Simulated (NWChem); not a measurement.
Molecule: Ga2H4Cl2; SMILES of its parts [GaH2][Cl].[GaH2][Cl]

```xyz
8

Ga     0.0000    -1.6924     0.0000
Ga     0.0000     1.6924     0.0000
Cl     1.6971     0.0000     0.0000
H      0.0000    -2.3010     1.4419
H      0.0000    -2.3010    -1.4419
Cl    -1.6971     0.0000     0.0000
H      0.0000     2.3010     1.4419
H      0.0000     2.3010    -1.4419
```
Atoms are numbered in this order, from 1.

Level: PBE-D3(BJ)/def2-SVP (NWChem), optimised geometry, unscaled harmonic frequencies. 

```tsv
frequency (cm⁻¹)	IR intensity (km/mol)
11	0.5
129	0.0
189	0.0
270	127.1
279	37.0
289	0.0
428	0.0
433	0.0
437	0.0
459	42.5
622	0.0
673	206.9
681	327.4
695	0.0
1953	118.9
1956	0.0
1980	0.0
1982	318.0
```

```
Quantity                                                                           Result
-----------------------------------------------------------------------  ----------------
zero-point energy                                                           19.2 kcal/mol
thermal correction to the enthalpy at 298.15 K (with zero-point energy)     24.8 kcal/mol
heat capacity Cv                                                         26.0 cal/(mol K)
entropy at 298.15 K and 1 atm (symmetry number 4)                        90.8 cal/(mol K)
dipole moment                                                                      0.00 D
```

Rigid rotor and harmonic oscillator; modes under 100 cm⁻¹ make the entropy uncertain.
